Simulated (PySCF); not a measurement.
A geometry optimisation on `C[SiH2]C#[N+][GaH3-]`.

Method: PBE0-D3(BJ)/def2-SVP geometry optimisation, gas phase (PySCF 2.14.0). Start geometry: UFF. The command runs a driver script over a list of jobs; the input below is this job's line of settings and its coordinates in Å.

Command:
```bash
OMP_NUM_THREADS=1 python probes_run.py task.json out
```

Input:
```
{"job": {"xc": "PBE0", "basis": "def2-SVP", "d3": "d3bj", "grid": 1, "shake": 0.03, "kind": "geom"}, "charge": 0, "multiplicity": 1}
C      2.591670    -0.739330    -0.054660
Si     1.347780     0.040440     1.195760
C     -0.354220     0.199150     0.454600
N     -1.250520     0.309380     0.009050
Ga    -3.064350     0.437900    -0.757470
H      3.532370    -0.741230     0.366500
H      2.197460    -1.670400    -0.376940
H      2.617860     0.022790    -0.966300
H      1.838660     1.398190     1.670640
H      1.301970    -0.840920     2.403080
H     -4.039140     1.253860     0.315760
H     -3.644540    -1.008270    -0.966330
H     -3.044380     1.286330    -2.150080
```

Output:
```
step   0  E = -2349.02995467  max force = 0.534566
step   1  E = -2349.11971563  max force = 0.121834
step   2  E = -2349.12876756  max force = 0.034501
step   3  E = -2349.12978324  max force = 0.004695
step   4  E = -2349.12990681  max force = 0.003981
step   5  E = -2349.12993750  max force = 0.003752
step   6  E = -2349.12995221  max force = 0.001535
step   7  E = -2349.12995561  max force = 0.000298
optimisation converged
```

Energies in Eh; «max force» is the largest Cartesian gradient component in Eh/bohr.

Question: How much energy does the optimisation release, in kcal/mol?

Answer: E(step 0) − E(last step) = 0.100001 Eh, which is 62.8 kcal/mol.

Question: Give the first gradient maximum in eV/Å.

Answer: With 1 Eh/bohr = 51.422 eV/Å, 27.489 eV/Å.

Summary of the converged run: final energy -2349.12996 Eh after 7 steps; dipole 7.89 D.

Question: Give the final coordinates.

Answer: 0.106 Å rms from the input after alignment:
```
atom  x, y, z in Å
C1     2.5421   -0.6640   -0.0801
Si2    1.4374    0.0507    1.2392
C3    -0.2889    0.2168    0.5096
N4    -1.3376    0.3115    0.0351
Ga5   -3.2878    0.4579   -0.8336
H6     3.5656   -0.7738    0.3097
H7     2.1808   -1.6542   -0.3947
H8     2.5744   -0.0056   -0.9607
H9     1.8100    1.4289    1.6553
H10    1.2676   -0.8330    2.4232
H11   -3.9889    1.2314    0.3506
H12   -3.5602   -1.0907   -0.9843
H13   -2.8839    1.2718   -2.1257
```

Question: Estimate the wall time. Hardware: one thread, Arm Neoverse V1 (aarch64), on a shared host. And the peak memory of the process?

Answer: About 85 s, with 0.53 GiB resident at the peak, the Python interpreter and its libraries included.
Labels such as C1 count atoms from 1, the log's own numbers from 0.
